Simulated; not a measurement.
Polarisability of neutral curium, [Rn] 5f7 6d1 7s2, at imaginary frequency. Calculated with a radial shooting solver on a logarithmic mesh with Libxc functionals: scalar-relativistic Kohn-Sham, PBE, spin-polarised, spherical densities, finite nucleus; open shells are filled with parallel spins first (spin-orbit coupling, left out, can overturn this in heavy ions); Fermi nuclear charge, rms radius 5.8153 fm. Response by self-consistent Sternheimer equations with the Hartree and adiabatic LDA kernel, the relativistic mass of each level held fixed and spin-orbit coupling left out.

| w (hartree) | alpha1(iw) (bohr^3) |
|---|---|
| 0.00266 | 135.3 |
| 0.0143 | 132.9 |
| 0.0360 | 122.7 |
| 0.0697 | 103.4 |
| 0.118 | 78.25 |
| 0.186 | 53.55 |
| 0.280 | 34.49 |
| 0.413 | 21.80 |
| 0.605 | 13.83 |
| 0.892 | 8.777 |
| 1.35 | 5.384 |
| 2.12 | 3.034 |
| 3.59 | 1.472 |
| 6.94 | 0.5450 |
| 17.5 | 0.1199 |

Static values: alpha1 = 135.4 bohr^3 (20.07 angstrom^3; uncoupled 260.6). C6 = 2053, triple-dipole C9 = 188700 atomic units. One-pole (London) frequency 4 C6 / (3 alpha1^2) = 0.149 hartree, against 0.090 for minus the highest occupied eigenvalue. Recommended static value: 144 bohr^3 (Schwerdtfeger and Nagle, 2023 table).

Time and hardware: the calculation behind this took 1.9 s of wall time on one thread (processor not recorded).
